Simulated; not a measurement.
Basis sets compared for trans-Cr(acnac)2 (C₁₀H₁₆CrN₂O₂). Total charge 0; quintet. Geometry PBE-D4/def2-SVP. The program on 2 threads of AMD EPYC 7R13 on a shared host and a share (18 GiB) of an NVIDIA H100 80GB HBM3; times are rough, and most runs start from earlier orbitals.

Cartesian coordinates in Å:
```
Cr 0.0007 0.0007 0.0005
O -1.7435 0.8564 0.2234
C -2.2646 1.8284 -0.4516
C -3.6474 2.2431 -0.0025
C -1.6470 2.4883 -1.5274
C -0.3516 2.1829 -2.0347
C 0.1777 2.9876 -3.2028
N 0.4078 1.2221 -1.5226
H -4.0613 3.0778 -0.5978
H -4.3349 1.3741 -0.0682
H -3.6166 2.5393 1.0668
H -2.2031 3.3004 -2.0146
H -0.5429 3.7520 -3.5473
H 0.4120 2.3198 -4.0585
H 1.1217 3.5010 -2.9230
H 1.3177 1.1153 -1.9902
O 1.7449 -0.8549 -0.2219
C 2.2661 -1.8263 0.4538
C 3.6493 -2.2408 0.0055
C 1.6481 -2.4863 1.5295
C 0.3521 -2.1817 2.0355
C -0.1804 -2.9911 3.1989
N -0.4071 -1.2210 1.5231
H 4.0653 -3.0716 0.6047
H 3.6179 -2.5429 -1.0621
H 4.3353 -1.3702 0.0657
H 2.2045 -3.2977 2.0174
H 0.5547 -3.7297 3.5682
H -1.1003 -3.5372 2.9006
H -0.4575 -2.3234 4.0415
H -1.3174 -1.1143 1.9900
```

The 6-31G sets use Cartesian d functions. B3LYP takes the VWN-RPA correlation. Single mean-field runs in def2-TZVP are fitted with def2-universal-jkfit.

Binding counts from free atoms (Cr septet, O triplet, C triplet, N quartet, H doublet) in the same basis, without a counterpoise term.

| level | functions | energy (Eh) | HOMO (eV) | LUMO (eV) | binding per atom (eV) | wall time |
| --- | --- | --- | --- | --- | --- | --- |
| PBE-D4/def2-SVP | 307 | -1693.6739 | -3.35 | -2.14 | 4.72 | 5.5 s |
| B3LYP-D4/6-31G | 187 | -1695.0925 | -4.19 | -1.06 | 4.47 | 3.9 s |
| PBE0-D4/def2-SVP | 307 | -1693.7372 | -4.94 | -1.07 | 4.60 | 4.7 s |

Task: Estimate the rows for PBE-D4/def2-TZVP (with forces), B3LYP-D4/def2-TZVP, PBE0-D4/def2-TZVP (with forces).

Result: 
```tsv
level	functions	energy (Eh)	HOMO (eV)	LUMO (eV)	binding per atom (eV)	wall time
PBE-D4/def2-TZVP (with forces)	575	-1694.5339	-3.45	-2.36	4.65	4.9 s
B3LYP-D4/def2-TZVP	575	-1695.6144	-4.71	-1.54	4.51	4.5 s
PBE0-D4/def2-TZVP (with forces)	575	-1694.5846	-5.00	-1.28	4.53	5.5 s
```
